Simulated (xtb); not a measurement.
BaCl$_{2}$, singlet, geometry from GFN2-xTB (such geometries of metal compounds can be far from the true shape). Base run: GFN1-xTB run with xtb.

xtb was given this input:
```
$ xtb mol.xyz --gfn 1 --chrg 0 --uhf 0 --json

# file mol.xyz
3

Ba     0.29970232     0.35674088     0.39460706
Cl     0.97266002    -0.25073526    -2.06809506
Cl    -1.95991471    -0.92441117     0.76821298
```

The base run was repeated with changes; each row names its change, and settings that it needs were set with it.

```json
[
 {"change": "base", "ΔE vs base (kcal/mol)": "0.000", "SCF cycles": "10", "dipole (D)": "10.93"},
 {"change": "charge = 0; multiplicity = 3", "ΔE vs base (kcal/mol)": "114.1", "SCF cycles": "11", "dipole (D)": "5.70"},
 {"change": "charge = 1; multiplicity = 4", "ΔE vs base (kcal/mol)": "455.0", "SCF cycles": "11", "dipole (D)": "-"},
 {"change": "charge = -1; multiplicity = 2", "ΔE vs base (kcal/mol)": "-135.0", "SCF cycles": "16", "dipole (D)": "-"},
 {"change": "charge = 0; multiplicity = 5", "ΔE vs base (kcal/mol)": "333.3", "SCF cycles": "19", "dipole (D)": "3.99"},
 {"change": "charge = 1; multiplicity = 2", "ΔE vs base (kcal/mol)": "332.6", "SCF cycles": "22", "dipole (D)": "-"},
 {"change": "charge = 2; multiplicity = 1", "ΔE vs base (kcal/mol)": "781.3", "SCF cycles": "23", "dipole (D)": "-"}
]
```

All states are at the same geometry, so the differences are vertical. In GFN-xTB differences between charges lack an empirical shift and aren't ionisation energies, and spin states lack spin polarisation.
